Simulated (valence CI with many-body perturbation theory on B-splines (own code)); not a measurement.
# No⁶¹⁺: key properties

Computed by valence CI with perturbative core correlation (CI+MBPT): five valence electrons over a frozen Dirac-Fock core [Kr], radial functions for each j: 7 s, 7 p, 8 d, 6 f, 4 g, 1 h, with the one-electron correlation potential Σ1 (screened to all orders), the two-electron term Σ2, the three-electron term Σ3, Breit, model QED; selected single and double excitations, second order for the rest, scaled by the run's own slope (own B-spline code, finite nucleus).

The last digits are not significant, and no measured levels were compared; by estimate large intervals hold to a few tenths of a per cent, small ones and those within an open d or f shell to about a per cent. Among the levels kept, up to 330 cm⁻¹ of a level comes from second order outside the variational space, and about a tenth of that is noise between levels of different J, which matters for small intervals. The list stops below the first excitations out of the core. Only levels of the ground parity were solved; by the run's estimate the other parity begins above the list, which can be wrong where configurations are misplaced.

Levels are named by their leading jj configuration (3d3/2^4 stands for four electrons in 3d with j = 3/2), which in mixed levels can hold well under half, so a name can repeat and another be missing.

Rates and lifetimes use the calculated energies. Strong lines usually hold to 10 to 20 %, long lifetimes can be off by a factor of two.

(1) What is the ground level?

(2) How well does LS coupling describe the low levels?

(3) What is the ionisation energy?

## Answers

(1) (4d3/2^4 4d5/2) J=5/2, composition 28 % 4d5 2D + 22 % 4d5 4P + 21 % 4d5 2F, g = 1.223.

(2) Among the lowest 20 levels the leading LS term, summed over configurations, holds 50 % on average. For single configurations the figures are 50 % in LS and 99 % in jj coupling. Terms mix most in the J = 5/2 level at 0 cm⁻¹, where the leading one holds 28 %.

(3) 4046.8 eV; NIST lists 4045 ± 12 eV (theoretical).

Cost: the run behind this needed 2 min on one thread of AMD EPYC 7R43 (Zen 3). The host was shared, so the time is rough.
